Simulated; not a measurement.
One start relaxed at several levels (unnamed code in def2-TZVP with def2 ECPs; the program runs unrestricted): RuC, multiplicity 3.

```xyz
2

Ru    -0.0082     0.0007    -1.1330
C      0.0082    -0.0007     1.1330
```
Charge 0, spin multiplicity 3.

Bonds are judged by distance (1.2 times the sum of covalent radii, 1.32 for bridging hydrogen, 1.5 where pieces are held stiffly; atoms across a flat four-ring of two O, N, S or halogen bridges, and doubly bridged s-block atoms, are not joined).

The multiplicity alone is fixed; the levels may sit in different spatial states. CCSD(T) was run as well and is left out as doubtful (T1 = 0.079).

| level | first stationary point | lowering from it (kcal/mol) | final structure | point group | C–Ru bonds (Å) | lowest mode (cm⁻¹) | rough cost (core-s, shared machine) |
|---|---|---|---|---|---|---|---|
| PBE | minimum | 0.0 | same bonds | C∞v | 1.630 | 1090 | 40 |
| r2SCAN | minimum | 0.0 | same bonds | C∞v | 1.618 | 1110 | 60 |
| B3LYP (VWN5) | minimum | 0.0 | same bonds | C∞v | 1.617 | 1106 | 30 |
| PBE0 | minimum | 0.0 | same bonds | C∞v | (withheld) | (withheld) | 30 |

Problem. Estimate the withheld PBE0 entries.

Solution. 
- PBE0, C–Ru bonds (Å): 1.605
- PBE0, lowest mode (cm⁻¹): 1132

No other multiplicity that converged ends lower. Spin–orbit coupling is left out, which matters for heavy atoms.
PBE, B3LYP (VWN5): At the end point <S²> = 2.02.
r2SCAN: At the end point <S²> = 2.04.
PBE0: At the end point <S²> = 2.03.
